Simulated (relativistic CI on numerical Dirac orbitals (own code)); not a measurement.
**What each ingredient does to the levels of Cn69+**

Base calculation: Dirac-Coulomb-Breit CI, KLI orbitals optimised for each configuration, model QED (radiative potential, 1s self-energy scaled to tabulated hydrogen-like ionisation energies up to Z = 110 and extrapolated), unscaled Slater integrals.

Configuration list (outside the closed core [Ar] 3d10): 4s2 4p6 4d7, 4s2 4p6 4d6 4f, 4s2 4p5 4d8, 4s2 4p5 4d7 4f, 4s 4p6 4d8, 4s 4p6 4d7 4f, 4s2 4p6 4d6 5s, 4s2 4p6 4d5 4f 5s, 4s2 4p6 4d6 5p, 4s2 4p5 4d7 5s, 4s2 4p6 4d6 5f, 4s2 4p6 4d5 5s 5p, 4p6 4d8 4f, 4s2 4p6 4d6 6s, 4s 4p6 4d7 5s, 4p6 4d9, 4p5 4d10, 4p5 4d9 4f, 4s2 4p6 4d5 5s2, 4s2 4p6 4d4 4f 5s2, 4s2 4p5 4d5 4f 5s2, 4s 4p6 4d5 4f 5s2, 4p6 4d8 5s, 4p5 4d9 5s, 4p5 4d8 4f 5s, 4p6 4d7 5s2, 4p6 4d6 4f 5s2, 4p5 4d8 5s2, 4p5 4d7 4f 5s2. Double excitations out of closed p, d and f shells are left out; levels of such configurations are missing from the list, as are those of other unlisted configurations, and high levels can miss mixing partners.

Variants: (1) valence Slater integrals scaled by 0.9; (2) configuration mixing switched off; (3) only the first 3 configurations. Shifts of the energy above 4s2 4p6 4d7 4F_9/2, in eV, for the lowest level and the first level of each name with at least 55 % of one term (blank where a level changes its place among those of its configuration and J or its character, or is not in the variant):

| Level | Base | Δ(1) | Δ(2) | Δ(3) |
| --- | --- | --- | --- | --- |
| 4s2 4p6 4d7 4F_9/2 | 0.000 | 0.000 | 0.000 | 0.000 |
| 4s2 4p6 4d7 4F_7/2 | 151.501 | +0.224 | -0.445 | -0.445 |
| 4s2 4p6 4d7 4P_5/2 | 160.698 | -0.663 | -0.566 | -0.566 |
| 4s2 4p6 4d7 2H_11/2 | 162.158 | -0.905 | -0.069 | -0.069 |
| 4s2 4p6 4d7 2F_7/2 | 168.155 | -1.444 | -0.432 | -0.432 |
| 4s2 4p6 4d7 2D_3/2 | 185.291 | -3.194 | -1.406 | -1.406 |
| 4s2 4p6 4d7 4F_5/2 | 308.181 | -0.103 | -0.993 | -0.993 |
| 4s2 4p5 4d8 4G°_11/2 | 486.618 | +1.705 | -2.504 | -4.261 |

At this charge energies of transitions that change n are usually good to better than 1 %, and those within a shell (Δn = 0) to a few per cent.

Ionisation energy from the two ground configurations alone: base 5136.42 eV.

LS names give the leading component of a level, which can be under half, so a name can repeat, a term be missing and a line seem to break the LS rules.

Time and hardware: 4 timed runs behind this took 0.74 to 21 s of wall time each, on one thread of Arm Neoverse N1. The hosts were shared with other jobs, which can slow a run.
